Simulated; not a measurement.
Reactions of CH5FOSi2, SMILES `F[SiH]1OC1[SiH3]`.

Calculated with an electronic-structure code (gas phase, PBE0-D4/def2-TZVP geometries, no zero-point term in ΔE). CCSD(T)/CBS is the MP2 limit (def2-TZVPP, def2-QZVPP) plus CCSD(T) − MP2 in def2-TZVPP, frozen cores. This one scheme is used for every species. Functionals use def2-TZVPP. Each species was taken in one conformer, which may not be the lowest.

```tsv
reaction	ωB97X-V (kJ/mol)	PBE-D4 (kJ/mol)	CCSD(T)/CBS(def2) (kJ/mol)
`F[Si@@H]1O[C@H]1[SiH3]` + `O[Si]O[SiH3]` → `[SiH3]O[Si]O[SiH3]` + `F[SiH]1CO1`	-94	-80	-94
`F[Si@@H]1O[C@H]1[SiH3]` + `O[SiH2]S` → `O[SiH2]S[SiH3]` + `F[SiH]1CO1`	-62	-62	-62
`F[Si@@H]1O[C@H]1[SiH3]` → `FC1O[SiH2][SiH2]1`	121	112	138
`F[Si@@H]1O[C@H]1[SiH3]` → `F[SiH]1CO1` + `[SiH2]`	245	240	236
`F[Si@@H]1O[C@H]1[SiH3]` → `OC1(F)[SiH2][SiH2]1`	306	272	322
`F[Si@@H]1O[C@H]1[SiH3]` → `O=C[SiH](F)[SiH3]`	43	33	49
`F[Si@@H]1O[C@H]1[SiH3]` + `NC(O)(O)F` → `OC(O)(F)N[SiH3]` + `F[SiH]1CO1`	-43	-33	-41
`F[Si@@H]1O[C@H]1[SiH3]` → `F[C@H]1O[Si@H]1[SiH3]`	190	167	206
`F[Si@@H]1O[C@H]1[SiH3]` → `O=C[SiH2][SiH2]F`	47	40	52
`F[Si@@H]1O[C@H]1[SiH3]` + H₂ → `F[SiH]1CO1` + SiH₄	-25	-18	-20
```

Largest T1 diagnostic: 0.016, for `F[C@H]1O[Si@H]1[SiH3]`.

Wall-clock times of runs on species here (2 to 12 atoms): PBE-D4/def2-TZVPP single point (16 runs), 0.1 to 16 s each; PBE0-D4/def2-TZVP vibrational analysis (10 runs), 0.15 s to 4.6 min each. They ran on 2 to 4 threads of various AMD EPYC, Arm Neoverse and Intel Xeon processors (where recorded). Some hosts were shared with other jobs. The program was a development build.
